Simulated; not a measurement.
Coupled-cluster diagnostics for (NaH)4 ring (Na4H4).

Geometry of the singlet (PBE-D4/def2-SVP):

Cartesian coordinates in Å:
```
Na -0.2176 2.2045 -1.3063
H 0.5237 2.6244 0.5456
Na 0.9138 1.2847 2.0317
H 0.8542 -0.6943 2.5196
Na 0.2178 -2.2045 1.3062
H -0.5237 -2.6244 -0.5457
Na -0.9141 -1.2847 -2.0316
H -0.8542 0.6943 -2.5196
```

Correlated methods freeze 4 core orbitals; core or outer-core shells of Na are correlated, in sets that lack core-valence functions.

(1) Estimate the CCSD(T) correlation energy, the shares of MP2 and (T), T1 and the reference's ⟨S²⟩ for: charge 0, singlet, own geometry in def2-TZVPP; and the rough time on 4 threads of Intel Xeon on a shared host.

Answers

(1) 
| state | basis | correlation (eV) | MP2 share (%) | (T) share (%) | T1 | ⟨S²⟩ (pure) | wall time |
| --- | --- | --- | --- | --- | --- | --- | --- |
| charge 0, singlet, own geometry | def2-TZVPP | -22.474 | 92.6 | 1.2 | 0.007 | 0.00 (0.00) | 1.9 min |
Customary marks for T1 are 0.02 (closed shells), 0.045 (open shells) and about 0.05 (3d metals). T1 stays under 0.02 throughout.
